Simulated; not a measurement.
Dispersion coefficients C6 (hartree bohr^6) between ground-configuration atoms and ions, from the Casimir-Polder integral (3/pi) of alpha_A(iw) alpha_B(iw). Method: non-relativistic Kohn-Sham, LB94 model potential, spin-unpolarised, spherical densities, point nucleus; computed with a radial shooting solver on a logarithmic mesh with Libxc functionals. Response by self-consistent Sternheimer equations with the Hartree and adiabatic LDA kernel. For heavy and open-shell atoms this level of theory can miss by tens of per cent.

C6,Br+,Cr+,Ar3+,Se+,Sb2+
Br+,75.70,,,,
Cr+,53.27,38.09,,,
Ar3+,26.98,18.96,9.949,,
Se+,80.01,56.44,28.19,84.89,
Sb2+,82.70,58.79,29.24,87.76,91.14

Static polarisabilities (bohr^3): Br+ ([Ar] 3d10 4s2 4p4) 12.31, Cr+ ([Ar] 3d5) 10.34, Ar3+ ([Ne] 3s2 3p3) 3.634, Se+ ([Ar] 3d10 4s2 4p3) 13.97, Sb2+ ([Kr] 4d10 5s2 5p1) 15.04. The combination rule 2 Ca Cb / ((alpha_b/alpha_a) Ca + (alpha_a/alpha_b) Cb) gives 26.88 for Ar3+-Br+, against 26.98 from the integral.

Cost: 5 timed runs behind this took 0.48 to 5.9 s of wall time each (median 0.85 s), on one thread (processor not recorded).
